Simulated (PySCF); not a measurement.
## Calculated NMR data

PySCF 2.14 calculation with σ from GIAO-PBE0/pcSseg-1, PBE0-D3(BJ)/def2-SVP geometry and couplings computed with B3LYP/pcJ-1 (spin–dipole term left out of most H,H and C,H couplings); non-relativistic Hamiltonian, no solvent, equivalent nuclei averaged, a single conformation.

Referencing at the same level of theory: TMS for ¹H and ¹³C. Multiplet labels drop J under 1 Hz and among equivalent protons, and merge close values. Unscaled 3J(H,H) run several per cent high. Shifts are as computed. Against solution values, carbons near 30 ppm lie about +2 ppm off and those near 130 ppm about +5 ppm (rms about the fit 1.9 ppm; single classes can miss by 10 ppm). Of 1328 compounds with measured shifts, 309 miss one by over three times the rms of a fit or turn the order of signals round; such compounds aren't used in these exercises. Signals without a measured value on file couldn't be tested in this way; 1H shifts scatter by 0.2 ppm about their fit, and single ones miss by 0.5 ppm.

Compound 1 (C10H12O). ¹H NMR (400 MHz, computed): δ 10.67 (s, 1H), 7.00 (s, 2H), 2.69 (s, 6H), 2.35 (s, 3H). ¹³C{¹H} NMR (computed): δ 194.4, 149.4, 148.8, 135.8, 131.3, 24.2, 23.5. Structure: mesitaldehyde (SMILES Cc1cc(C)c(C=O)c(C)c1).

Compound 2 (C10H12O). ¹H NMR (400 MHz, computed): δ 7.22 (tt, J = 8.7, 1.1 Hz, 1H), 6.97 (dt, J = 8.3, 1.1 Hz, 1H), 6.42 (d, J = 9.0 Hz, 1H), 3.71 (s, 3H), 2.86 (ddt, J = 9.4, 6.9, 1.1 Hz, 2H), 2.82 (ddt, J = 9.5, 6.8, 1.2 Hz, 2H), 1.93 (tt, J = 9.4, 6.9 Hz, 2H). ¹³C{¹H} NMR (computed): δ 160.6 (C), 151.2 (C), 135.8 (C), 133.2 (CH), 121.1 (CH), 109.3 (CH), 53.8 (CH3), 36.3 (CH2), 31.9 (CH2), 28.1 (CH2). Structure: SMILES c1ccc(OC)c2c1CCC2.

Wall time of the runs with 23 atoms in the input: PBE0/pcSseg-1 NMR shielding (2 runs), 26 to 41 s each; B3LYP/pcJ-1 indirect spin-spin coupling (2 runs), 81 s to 1.8 min each. They ran on 2 threads of Intel Xeon 6975P-C or Intel Xeon Platinum 8488C. This isn't a like-for-like benchmark. The hosts were shared, so the times are rough.
